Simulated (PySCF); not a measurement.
Ligands exchanged one at a time, Si OCH3-I. Gas-phase values, no solvent. One relaxed conformer stands for each flexible species; it need not be the lowest. Strings in code marks are SMILES.

The four lowest singlet excitations (Tamm–Dancoff). Method: B3LYP-D3(BJ)/def2-TZVP // PBE0-D3(BJ)/def2-SVP (PySCF). B3LYP has the VWN-RPA correlation part, as in Gaussian. Excitations are Tamm–Dancoff values on a coarser integration grid. The basis has no diffuse functions, so Rydberg states are missing or too high.

```
state  energy (eV)  wavelength (nm)  oscillator strength
-----  -----------  ---------------  -------------------
S1            5.02              247                0.030
S2            5.19              239                0.001
S3            5.47              227                0.008
S4            5.66              219                0.004
```

### Question
Say which member gives these states.
(A) `CO[Si](I)(I)I` (C–O–Si–I torsion 60°)
(B) `I[Si](I)(I)I`
(C) `CO[Si](I)(OC)OC`
(D) `CO[Si](I)(I)OC` (C–O–Si–I torsion 180°, I–Si–O–C torsion -62°)

### Answer
D, `CO[Si](I)(I)OC` (C–O–Si–I torsion 180°, I–Si–O–C torsion -62°)
